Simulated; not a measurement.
Molecule: HS2, charge 0, multiplicity 2. SMILES: [S]S
Geometry: optimised at B3LYP-D3(BJ)/def2-TZVP.

PBE/6-31G* beside other levels, property by property. Conventions: valence correlation only; dispersion terms only where a functional's name holds one; spin-orbit terms left out; UHF or UKS for open shells; 6-31G* and kin with 6d, 5d where marked; atomisation electronic, to ground-state atoms; non-relativistic; each state is the SCF solution reached for its charge and spin. CBS(X,Y): correlation extrapolated as X^-3; Hartree-Fock from the larger set. Ab initio and DFT rows: single points at B3LYP-D3(BJ) geometries, with unscaled harmonic terms from B3LYP/6-31G* at its own minima, enthalpies of formation by atomisation with measured atoms.

Coupled cluster is a level with limits of its own, used here on species with T1 under 0.025 (0.045 for open shells) and stable references: CCSD(T)/CBS(def2-TZVPPD,def2-QZVPPD).

| property | PBE/6-31G* | HF/6-31G* | MP2/6-31G* | PBE0/def2-TZVPD | to compare with |
|---|---|---|---|---|---|
| atomisation energy (kcal/mol) | 163.4 | 85.6 | 127.5 | 166.1 | 163.9 coupled cluster |
| enthalpy of formation at 298 K (kcal/mol) | 24.8 | 102.6 | 60.7 | 22.1 | 24.3 coupled cluster |
| vertical ionisation energy to the triplet (eV) | 9.51 | 8.80 | 9.10 | 9.56 | 9.68 coupled cluster |

As the rows show:
- atomisation energy: PBE/6-31G* lies 0.5 kcal/mol below coupled cluster.
- enthalpy of formation at 298 K: PBE/6-31G* lies 0.5 kcal/mol above coupled cluster.
- vertical ionisation energy to the triplet: PBE/6-31G* lies 0.17 eV below coupled cluster.

The properties are those with a value to compare with, at most eight drawn at random. No case is left out for the size of its miss. Left out are saddle points of the reference geometry, anions that the best level run finds unbound, excited spin states, species near biochemistry, cases with under five habitual levels, runs that failed or whose electronic state is in doubt, and table entries that another table contradicts.
